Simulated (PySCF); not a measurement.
The multiplicity is imposed and other spin states were not computed.

Cartesian coordinates (Å):
```xyz
10

Zn    -0.3267     0.1039     0.0829
C     -0.8953    -1.5616     0.8668
H     -1.7040    -2.0255     0.2667
H     -1.2811    -1.3967     1.8933
H     -0.0535    -2.2807     0.9252
O      0.2607     1.7018    -0.4721
C      0.1875     2.2026    -1.7752
H      0.7514     1.5959    -2.5305
H      0.6314     3.2264    -1.8083
H     -0.8574     2.3053    -2.1678
```
Charge 0, multiplicity 1.

**Question.** What is the computed HOMO–LUMO gap, HOMO and LUMO (TPSSh-D3(BJ)/def2-TZVP // PBE-D3(BJ)/def2-SVP (PySCF))?

**Answer.** 
```json
{
 "HOMO–LUMO gap": "5.66 eV",
 "HOMO": "-6.30 eV",
 "LUMO": "-0.64 eV"
}
```
